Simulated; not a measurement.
Correlation energies from several functionals, in hartree. Species: Kr [Kr]; Cn [Rn] 5f14 6d10 7s2; Re [Xe] 4f14 5d5 6s2. Method: non-relativistic Kohn-Sham, LDA (Slater exchange, Perdew-Wang correlation), spin-polarised, spherical densities, point nucleus; computed with a radial shooting solver on a logarithmic mesh with Libxc functionals. Every spin shell is full or empty, so the densities are truly spherical. Functionals are evaluated on that one density, not self-consistently.

PW92: Kr -3.2683; Cn -12.205; Re -7.6682
VWN5: Kr -3.2829; Cn -12.251; Re -7.7004
Chachiyo: Kr -3.2207; Cn -12.085; Re -7.5778
PBEsol: Kr -2.0131; Cn -8.2423; Re -5.0208
LYP: Kr -1.7497; Cn -6.2583; Re -3.9935
P86: Kr -2.0046; Cn -8.2934; Re -5.0391
AM05: Kr -3.0200; Cn -11.581; Re -7.2160
TPSS: Kr -1.7660; Cn -7.4146; Re -4.4719
SCAN: Kr -1.7599; Cn -7.4783; Re -4.5397
B95: Kr -2.1110; Cn -9.2866; Re -5.5429

Time and hardware: 3 timed runs behind this took 0.19 to 0.39 s of wall time each, on one thread (processor not recorded).
